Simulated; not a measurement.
Coupled-cluster diagnostics for the cluster TaC₈⁺.

Geometry of the singlet (PBE-D4/def2-SVP):

```xyz
9

Ta   -0.8986   -2.2169    0.6735
C     0.5841    0.9309   -1.5044
C     0.4177   -0.3794   -1.1888
C     0.5292   -1.0333    0.2565
C     0.3648    1.7357   -0.5073
C    -0.1904   -1.6081   -1.0931
C     0.0806    2.0500    0.7611
C    -0.5392   -0.4042    1.3308
C    -0.3481    0.9253    1.2715
```

In the def2 sets Ta takes a core potential; there is no spin–orbit coupling. Correlated methods freeze 8 core orbitals; core or outer-core shells of Ta are correlated, in sets that lack core-valence functions. Another isomer (singlet) lies 0.96 eV lower at PBE0-D4/def2-TZVP; other spin states weren't run for this one.

Problem. Estimate the CCSD(T) correlation energy, the shares of MP2 and (T), T1 and the reference's ⟨S²⟩ for: charge 1, singlet, own geometry in def2-SVP; and the rough time on 4 threads of Arm Neoverse V1 on a shared host.

Solution. 
```json
{"state": "charge 1, singlet, own geometry", "basis": "def2-SVP", "correlation (eV)": "-38.285", "MP2 share (%)": "96.8", "(T) share (%)": "7.7", "T1": "0.045", "⟨S²⟩ (pure)": "0.00 (0.00)", "wall time": "73 s", "remarks": "restricted SCF unstable"}
```
Customary marks for T1 are 0.02 (closed shells), 0.045 (open shells) and about 0.05 (3d metals). T1 exceeds 0.02 in 1 of 1 rows and 0.045 in 1; the higher it lies, the less the single-reference result can be trusted.
